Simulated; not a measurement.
Reactions of CH₆BNSi, SMILES `BN1C[SiH2]1`.

Gas-phase electronic energies from the program, PBE0-D4/def2-TZVP geometries. CCSD(T)/CBS adds triple-zeta CCSD(T) − MP2 to the extrapolated MP2 energy (def2 sets, frozen cores). This one scheme is used for every species. Functionals use def2-TZVPP. B3LYP here is the variant with VWN-RPA as its local correlation; programs differ in this. For As outer-core shells are correlated without core-valence functions, which leaves a few kJ/mol of doubt a bond. Scalar relativity is left out up to krypton. One conformer a species, not always the lowest. Close contacts that the SMILES don't draw, and that count in the energies: Cl···B 2.15 Å in `BC(F)Cl`.

| reaction | HF/CBS(def2) (eV) | B3LYP-D4 (eV) | ωB97M-V (eV) | r2SCAN-D4 (eV) | CCSD(T)/CBS(def2) (eV) |
| --- | --- | --- | --- | --- | --- |
| `BN1C[SiH2]1` + `C[SiH2]B[SiH3]` → `B[SiH2]B[SiH2]C` + `C1N[SiH2]1` | 1.77 | 1.70 | 1.68 | 1.60 | 1.61 |
| `BN1C[SiH2]1` → `B1CN[SiH2]1` | 0.81 | 0.93 | 0.87 | 0.91 | 0.84 |
| `BN1C[SiH2]1` → `C=NB[SiH3]` | 0.10 | -0.04 | 0.19 | 0.03 | 0.13 |
| `BN1C[SiH2]1` + `FCCl` → `BC(F)Cl` + `C1N[SiH2]1` | 1.68 | 1.44 | 1.36 | 1.30 | 1.39 |
| `BN1C[SiH2]1` + `FC([SiH3])S` → `BSC(F)[SiH3]` + `C1N[SiH2]1` | 0.62 | 0.56 | 0.53 | 0.48 | 0.49 |
| `BN1C[SiH2]1` → `NB1C[SiH2]1` | 0.09 | -0.12 | -0.15 | -0.24 | -0.15 |
| `BN1C[SiH2]1` + `N=CO` → `BN=CO` + `C1N[SiH2]1` | 0.51 | 0.34 | 0.39 | 0.31 | 0.41 |
| `BN1C[SiH2]1` + `OC[AsH2]` → `B[AsH]CO` + `C1N[SiH2]1` | 1.31 | 1.33 | 1.27 | 1.24 | 1.20 |
| `BN1C[SiH2]1` + `C=C[SiH2]N` → `BN[SiH2]C=C` + `C1N[SiH2]1` | 0.05 | 0.06 | 0.02 | 0.04 | 0.01 |
| `BN1C[SiH2]1` → `[SiH3]N1BC1` | -0.21 | -0.10 | -0.11 | -0.09 | -0.11 |

Largest T1 diagnostic: 0.017, for `C=NB[SiH3]`.

Wall times of runs on species here (5 to 15 atoms): PBE0-D4/def2-TZVPP single point (18 runs), 0.6 to 6.5 s each; r2SCAN-D4/def2-TZVPP single point (18 runs), 1.4 to 12 s each; PBE0-D4/def2-TZVP relaxation (17 runs), 8 s to 2.1 min each; PBE0-D4/def2-TZVP vibrational analysis (16 runs), 9.5 s to 5.3 min each. They ran on 2 to 4 threads of various AMD EPYC, Arm Neoverse and Intel Xeon processors (where recorded). Some hosts were shared, so the times are rough. The program was a development build.
